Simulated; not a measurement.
Og I, configuration [Rn] 5f14 6d10 7s2 7p6 (a chosen configuration; the ground configuration is not known).

Method: Dirac Kohn-Sham, BLYP, spin-unpolarised, spherical densities, finite nucleus; Fermi nuclear charge, rms radius 6.14 fm (estimated from 0.836 A^(1/3) + 0.57 fm); computed with a radial shooting solver on a logarithmic mesh with Libxc functionals.

Energy parts (eV):
total: -1492392.50
kinetic: 2280982.71
electron-nucleus: -4271553.88
Hartree: 519610.35
exchange-correlation: -21431.69

Orbitals (lengths in bohr, moments of r in powers of bohr; r(90%) holds 90 % of the orbital's charge):
orbital  occ.  eigenvalue (eV)       <r>      <r^2>   <1/r>  r(90%)
1s1/2       2        -221567.7  0.008826  0.0001158   214.9  0.0171
2s1/2       2        -46275.72   0.03612   0.001625   58.90  0.0590
2p1/2       2        -45394.99   0.02737   0.001007   60.82  0.0489
2p3/2       4        -30617.42   0.04195   0.002154   30.64  0.0685
3s1/2       2        -12566.16   0.09677    0.01091   20.23   0.145
3p1/2       2        -12073.71   0.08866   0.009368   20.58   0.137
3p3/2       4        -8466.892    0.1147    0.01536   12.58   0.172
3d3/2       4        -7634.259   0.09740    0.01116   12.47   0.152
3d5/2       6        -7064.467    0.1042    0.01265   11.44   0.161
4s1/2       2        -3698.149    0.2079    0.04907   8.508   0.299
4p1/2       2        -3442.534    0.2024    0.04699   8.521   0.295
4p3/2       4        -2396.456    0.2492    0.07066   5.821   0.359
4d3/2       4        -1986.236    0.2400    0.06640   5.654   0.354
4d5/2       6        -1828.404    0.2518    0.07289   5.281   0.370
4f5/2       6        -1292.530    0.2306    0.06124   5.076   0.350
4f7/2       8        -1245.295    0.2361    0.06404   4.938   0.357
5s1/2       2        -1021.331    0.4077     0.1862   3.935   0.574
5p1/2       2        -901.5158    0.4111     0.1903   3.861   0.583
5p3/2       4        -589.9526    0.4998     0.2804   2.818   0.706
5d3/2       4        -412.2367    0.5221     0.3086   2.623   0.750
5d5/2       6        -370.0957    0.5468     0.3383   2.468   0.785
6s1/2       2        -217.9833    0.8060     0.7229   1.801    1.13
6p1/2       2        -170.8196    0.8450     0.7971   1.703    1.19
5f5/2       6        -156.7758    0.6062     0.4237   2.139   0.901
5f7/2       8        -146.9813    0.6203     0.4435   2.083   0.922
6p3/2       4         -96.3618     1.056      1.243   1.262    1.49
6d3/2       4         -38.9596     1.262      1.803   1.038    1.83
6d5/2       6         -32.0035     1.344      2.048  0.9671    1.96
7s1/2       2         -26.8102     1.808      3.657  0.7319    2.58
7p1/2       2         -14.4639     2.091      4.947  0.6266    3.05
7p3/2       4          -5.3624     2.994      10.29  0.4224    4.48

The highest occupied level is 7p3/2 at -5.362 eV. The electron density at the nucleus is 6.104e+07 e/bohr^3. Summed over all electrons, <r^2> = 99.42 bohr^2, which gives a Langevin (diamagnetic) susceptibility term of -78.7 x 10^-6 cm^3/mol. The density falls to 0.001 e/bohr^3 at r = 4.89 bohr.

Cost: the run behind this took 0.27 s (wall time) on one thread (processor not recorded).
